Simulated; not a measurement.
Isolated molecules relaxed with PBE0-D4/def2-TZVP; ΔE leaves out vibrations. CCSD(T)/CBS adds triple-zeta CCSD(T) − MP2 to the extrapolated MP2 energy (def2 sets, frozen cores). This one scheme is used for every species. DFT in def2-TZVPP. B3LYP here is the variant with VWN-RPA as its local correlation; programs differ in this. One conformer a species, not always the lowest.

Consider the formal exchange of groups at the Si–C bond: `CO[SiH](C)S` + `C#CCO` → `CO[SiH](O)S` + `C#CCC`.

| level | ΔE (kJ/mol) | difference from CCSD(T)/CBS |
| --- | --- | --- |
| PBE-D4 | -140.1 | 17.1 |
| r2SCAN-D4 | -151.5 | 5.7 |
| PBE0-D4 | -146.6 | 10.6 |
| B3LYP-D4 | -150.6 | 6.6 |
| ωB97X-V | -150.7 | 6.5 |
| ωB97M-V | -152.2 | 5.0 |
| B2PLYP | -156.1 | 1.1 |
| PBE | -140.7 | 16.5 |
| r2SCAN | -151.7 | 5.5 |
| PBE0 | -147.2 | 10.0 |
| B3LYP | -151.5 | 5.7 |
| HF/def2-TZVPP | -164.4 | -7.2 |
| MP2/def2-TZVPP | -161.6 | -4.4 |
| SCS-MP2/def2-TZVPP | -160.1 | -2.9 |
| CCSD/def2-TZVPP | -157.0 | 0.2 |
| CCSD(T)/def2-TZVPP | -155.0 | 2.2 |
| HF/def2-QZVPP | -165.5 | -8.3 |
| MP2/def2-QZVPP | -163.3 | -6.1 |
| SCS-MP2/def2-QZVPP | -161.8 | -4.6 |
| HF/CBS(def2) | -165.7 | -8.5 |
| MP2/CBS(def2) | -163.8 | -6.6 |
| CCSD/CBS(def2) | -159.2 | -2.0 |
| CCSD(T)/CBS | -157.2 | 0 |

Largest T1 diagnostic among the species: 0.012.

From PBE to PBE0 (25 % exact exchange), in def2-TZVPP and without D4, ΔE moves by −6.6 kJ/mol.

CCSD(T)/CBS has its own doubt, a few kJ/mol and more with outer-core shells, so smaller differences from it don't rank the levels.

Wall times of runs on species here (8 to 13 atoms): PBE-D4/def2-TZVPP single point (4 runs), 1.1 to 9 s each on 2 to 4 threads, plus one NVIDIA H100 GPU for one of the runs; PBE0-D4/def2-TZVP vibrational analysis (2 runs), 42 to 62 s each on 4 threads. They ran on AMD EPYC 7R13 or Arm Neoverse V1. The hosts and some GPUs were shared with other jobs. The program was a development build.
